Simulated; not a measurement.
Q: Excited configurations of Am+: one electron is placed in a higher orbital outside [Rn] 5f7. The ground configuration is [Rn] 5f7 7s1. Method: Dirac Kohn-Sham, PBE, spin-unpolarised, spherical densities, finite nucleus; open shells fill j = l - 1/2 first; Fermi nuclear charge, rms radius 5.9048 fm; computed with a radial shooting solver on a logarithmic mesh with Libxc functionals. Excitation = E - E(ground); binding = E(ion) - E, where the ion is the core of charge +2; n* = 2/sqrt(2 binding) in atomic units, and the quantum defect is n - n*.

| outer orbital | excitation (eV) | binding (eV) | n* | quantum defect | eigenvalue (eV) | <r> (bohr) |
|---|---|---|---|---|---|---|
| 6f5/2 | 8.329 | 3.503 | 3.942 | 2.058 | -2.485 | 8.746 |
| 7p1/2 | 3.237 | 8.595 | 2.516 | 4.484 | -6.360 | 4.586 |
| 7d3/2 | 7.233 | 4.599 | 3.440 | 3.560 | -3.458 | 7.806 |
| 7f5/2 | 9.469 | 2.363 | 4.799 | 2.201 | -1.787 | 14.92 |

Estimate the row for 6d3/2.

A: excitation (eV) 2.064; binding (eV) 9.768; n* 2.360; quantum defect 3.640; eigenvalue (eV) -6.262; <r> (bohr) 3.091. The Delta-SCF ionisation energy is 11.832 eV (NIST Atomic Spectra Database: 11.7 eV, semi-empirical). Self-interaction in the functional shifts the binding energies and quantum defects, so they are the method's values and not measured ones. Spin polarisation and multiplet splitting are left out, so open shells lie too high by an amount that depends on their filling.

Beside tabulated values, note that spin-unpolarised runs miss the spin-polarisation part of the exchange energy of open shells.

Cost: 7 timed runs behind this took 0.21 to 0.26 s of wall time each (median 0.24 s), on one thread (processor not recorded).
